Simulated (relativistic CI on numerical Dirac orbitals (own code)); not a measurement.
**Inner-shell lines of Eu42+**

Computed by Dirac-Coulomb-Breit CI, KLI orbitals optimised for each configuration, a model potential for QED, valence Slater integrals scaled by 0.9 (own radial code, finite nucleus).

Configurations in the expansion (outside the closed core 2s2 2p6 3s2 3p6): 1s²3d³, 1s3d³4p. Levels of other configurations are missing.

The table holds the strongest lines. The upper levels have an inner-shell vacancy. Auger decay, open to those above the ionisation limit, is not computed, and radiative decays to configurations outside the model are missing too. Absolute energies can be off by a few tenths of a per cent, and at this charge the scaling can make term splittings too narrow, so close lines can change order. LS names give the leading component, which can be well under half, for lower levels too. Brackets number the levels in order of energy.

| E (eV) | Upper | Lower | A (s⁻¹) | gA (s⁻¹) |
| --- | --- | --- | --- | --- |
| 49039.0 | 1s3d³4p ²I°13/2 [65] | 1s²3d³ ²H11/2 [12] | 3.56e+14 | 4.99e+15 |
| 49096.6 | 1s3d³4p ⁴G°5/2 [52] | 1s²3d³ ⁴F3/2 [1] | 7.81e+14 | 4.69e+15 |
| 49097.9 | 1s3d³4p ⁴G°7/2 [90] | 1s²3d³ ⁴F5/2 [2] | 7.06e+14 | 5.65e+15 |
| 49098.3 | 1s3d³4p ²H°9/2 [109] | 1s²3d³ ²G7/2 [4] | 5.98e+14 | 5.98e+15 |
| 49098.8 | 1s3d³4p ⁴D°7/2 [132] | 1s²3d³ ⁴P5/2 [7] | 8.22e+14 | 6.57e+15 |
| 49098.9 | 1s3d³4p ²H°11/2 [113] | 1s²3d³ ²G9/2 [5] | 7.74e+14 | 9.29e+15 |
| 49099.7 | 1s3d³4p ²H°11/2 [174] | 1s²3d³ ²H11/2 [12] | 7.31e+14 | 8.77e+15 |
| 49099.9 | 1s3d³4p ²G°7/2 [117] | 1s²3d³ ²G9/2 [5] | 5.85e+14 | 4.68e+15 |
| 49100.1 | 1s3d³4p ⁴G°11/2 [156] | 1s²3d³ ⁴F9/2 [9] | 7.80e+14 | 9.35e+15 |
| 49100.3 | 1s3d³4p ⁴G°9/2 [148] | 1s²3d³ ⁴F7/2 [8] | 7.43e+14 | 7.43e+15 |
| 49100.5 | 1s3d³4p ⁴F°7/2 [149] | 1s²3d³ ⁴F7/2 [8] | 6.93e+14 | 5.54e+15 |
| 49100.9 | 1s3d³4p ⁴F°9/2 [157] | 1s²3d³ ⁴F9/2 [9] | 6.88e+14 | 6.88e+15 |
| 49101.5 | 1s3d³4p ²G°9/2 [198] | 1s²3d³ ²F7/2 [15] | 7.68e+14 | 7.68e+15 |
| 49101.6 | 1s3d³4p ²I°13/2 [179] | 1s²3d³ ²H11/2 [12] | 7.47e+14 | 1.05e+16 |
| 49101.8 | 1s3d³4p ²G°9/2 [180] | 1s²3d³ ²H11/2 [12] | 6.43e+14 | 6.43e+15 |
| 49102.5 | 1s3d³4p ²H°11/2 [213] | 1s²3d³ ²G9/2 [17] | 7.94e+14 | 9.53e+15 |
| 49102.8 | 1s3d³4p ²F°5/2 [208] | 1s²3d³ ²D3/2 [16] | 7.59e+14 | 4.55e+15 |
| 49103.3 | 1s3d³4p ²G°9/2 [215] | 1s²3d³ ²G9/2 [17] | 7.79e+14 | 7.79e+15 |
| 49103.4 | 1s3d³4p ²F°7/2 [229] | 1s²3d³ ²D5/2 [19] | 8.24e+14 | 6.59e+15 |
| 49104.9 | 1s3d³4p ²F°7/2 [217] | 1s²3d³ ²G9/2 [17] | 7.01e+14 | 5.61e+15 |

Timing: the calculation behind this took 0.17 s of wall time on one thread (processor not recorded).
